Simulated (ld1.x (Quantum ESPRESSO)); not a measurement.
# Building the ultrasoft potential for fermium (Wu–Cohen, scalar-relativistic).

fermium (Fm), ultrasoft, made with ld1.x (Quantum ESPRESSO) 7.5 (Wu–Cohen, scalar-relativistic). Core [Xe] 4f14 5d10, reference 5f12 6s2 6p6 6d0 7s2 7p0. Waves: 6s (bound): rcut 2.10, rcutus 2.25 bohr; 7s (bound): rcut 2.10, rcutus 2.25 bohr; 6p (bound): rcut 2.10, rcutus 2.45 bohr; 7p (bound, empty): rcut 2.10, rcutus 2.45 bohr; 6d (bound, empty): rcut 3.25, rcutus 3.70 bohr; 6d channel at 5.35 Ry: rcut 3.25, rcutus 3.70 bohr; 5f (bound): rcut 1.25, rcutus 1.50 bohr; 5f channel at 0.6 Ry: rcut 1.25, rcutus 1.50 bohr. Local part: all-electron potential smoothed inside 3.45 bohr (lloc = -1). Core correction: none. Augmentation charge: PSQ, inside the norm-conserving radii.

* Cutoffs needed: 90 Ry and 140 Ry (the cutoffs (Ry, on a coarse ladder) from which the occupation-weighted sum of valence levels, in a spherical-Bessel basis at the reference potential, stays within 10 and 1 mRy of its value at 400 Ry)
* Ghost test: no extra level below or beside the all-electron valence levels (s, p, d, f tested) (spherical-Bessel basis up to 400 Ry, 20 bohr box)
* Configuration tests: test run stopped at test 1 of 7 (negative rho)
* Lowest eigenvalue of the overlap operator: 0.11 (p channel)
* Density cutoff estimated by the generator: 372 Ry

Cost: the run behind this took 1.3 s of wall time on one thread (processor not recorded).
